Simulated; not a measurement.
These are frozen-core CCSD(T)/cc-pVTZ // PBE0-D4/def2-SVP values and carry that method's errors.

Input:
```yaml
crystal:
  periodic: [false, false, false]
  atoms:
    - { symbol: N, position_ang: [1.661402, 0.284879, -0.137441] }
    - { symbol: C, position_ang: [0.457901, -0.260314, -0.475469] }
    - { symbol: Si, position_ang: [-1.257997, -0.164029, 0.172696] }
    - { symbol: H, position_ang: [2.371187, -0.366169, 0.195763] }
    - { symbol: H, position_ang: [2.059496, 0.942813, -0.806388] }
    - { symbol: H, position_ang: [-1.356248, -0.636744, 1.595467] }
    - { symbol: H, position_ang: [-2.130739, -1.034853, -0.668797] }
    - { symbol: H, position_ang: [-1.805002, 1.234417, 0.12417] }
basis:
  gaussian: { orbitals: cc-pVTZ }
correlation:
  method: ccsd_t
magnetization:
  spin_polarized: true
  initial_magnetization: 2
```

Output:

```
WARN dft: RAYON_NUM_THREADS=6 ignored (pool sized by the plan → 6); use --threads N
Functional definition: HF
938 factors; integrals over basis functions are off by at most 9.6e-4 eV
mean field evaluation 1: about -10449.6517 eV, gradient 1.9e1 eV
mean field evaluation 2: about -10449.6614 eV, gradient 1.9e1 eV
mean field evaluation 4: about -10452.1878 eV, gradient 3.3e0 eV
mean field evaluation 8: about -10452.3410 eV, gradient 3.0e-1 eV
mean field evaluation 16: about -10452.1753 eV, gradient 3.3e0 eV
mean field -10452.34375270 eV, -384.1165480585 hartree, gradient 3.1e-6 eV, S^2 2.022283; 0 other end points of the search recorded, 0 dependent functions left out
7 core orbitals not correlated
reference -10452.34375270 eV, -384.1165480585 hartree; 10, 8 occupied and 147, 149 virtual orbitals, 938 factors
second order -12.26211196 eV of doubles, -0.00000000 eV of singles
cycle   1  -12.98233688 eV  change   -7.2e-1 eV  update   8.3e-2
cycle   2  -13.38803985 eV  change   -4.1e-1 eV  update   2.9e-2
cycle   3  -13.45527232 eV  change   -6.7e-2 eV  update   1.6e-2
cycle   4  -13.45036341 eV  change    4.9e-3 eV  update   7.2e-3
cycle   5  -13.45264476 eV  change   -2.3e-3 eV  update   3.1e-3
cycle   6  -13.45289825 eV  change   -2.5e-4 eV  update   1.1e-3
cycle   7  -13.45297443 eV  change   -7.6e-5 eV  update   3.4e-4
cycle   8  -13.45313561 eV  change   -1.6e-4 eV  update   1.3e-4
cycle   9  -13.45312296 eV  change    1.3e-5 eV  update   4.5e-5
cycle  10  -13.45310664 eV  change    1.6e-5 eV  update   1.8e-5
perturbative correction -0.49339658 eV, -0.0181319898 hartree
Total energy: -10466.29025591 eV, -384.6290725983 hartree
```

Cost: very roughly 3 core-minutes.
